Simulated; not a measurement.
Compare A (`B[SiH](F)CC`) with its isomer B (`BC(C)(F)[SiH3]`).

Program: an electronic-structure code. Geometries: PBE0-D4/def2-TZVP. ΔE: electronic, gas phase. CCSD(T)/CBS is the MP2 limit (def2-TZVPP, def2-QZVPP) plus CCSD(T) − MP2 in def2-TZVPP, frozen cores. Functionals use def2-TZVPP. B3LYP here is the variant with VWN-RPA as its local correlation; programs differ in this. Each species was taken in one conformer, which may not be the lowest.

**Question.** Which isomer does CCSD(T)/CBS put lower? Give the gap. (An estimate is asked.)

**Answer.** The calculation gave: A, by 195.6 kJ/mol.

**Question.** Give E(B) − E(A) in kJ/mol with MP2/def2-TZVPP, CCSD(T)/def2-TZVPP, r2SCAN-D4, ωB97M-V, PBE0-D4, CCSD/def2-TZVPP, B3LYP. (Estimate.)

**Answer.** Computed: MP2/def2-TZVPP 197.6, CCSD(T)/def2-TZVPP 192.2, r2SCAN-D4 179.9, ωB97M-V 181.0, PBE0-D4 180.2, CCSD/def2-TZVPP 199.0, B3LYP 188.9. None reverses the order clearly.

Largest T1 diagnostic: 0.013.

The D4 term adds −4.4 kJ/mol with B3LYP and −2.2 kJ/mol with PBE0; it sums over pairs of atoms, weighted by their polarisabilities, and B3LYP, whose exchange is more repulsive, gets the larger term. From PBE to PBE0 (25 % exact exchange), in def2-TZVPP and without D4, E(B) − E(A) moves by +12.1 kJ/mol.

Wall times of runs on species here (13 atoms): PBE0-D4/def2-TZVPP single point (2 runs), 1.2 to 2.7 s each; B97M-V/def2-TZVPP single point, 3.1 s; PBE0-D4/def2-TZVP relaxation (2 runs), 17 to 27 s each; CCSD(T)/def2-TZVPP single point (2 runs), 59 s to 3.1 min each. They ran on 4 threads of AMD EPYC 9R45 or Arm Neoverse V2. The hosts were shared with other jobs. The program was a development build.
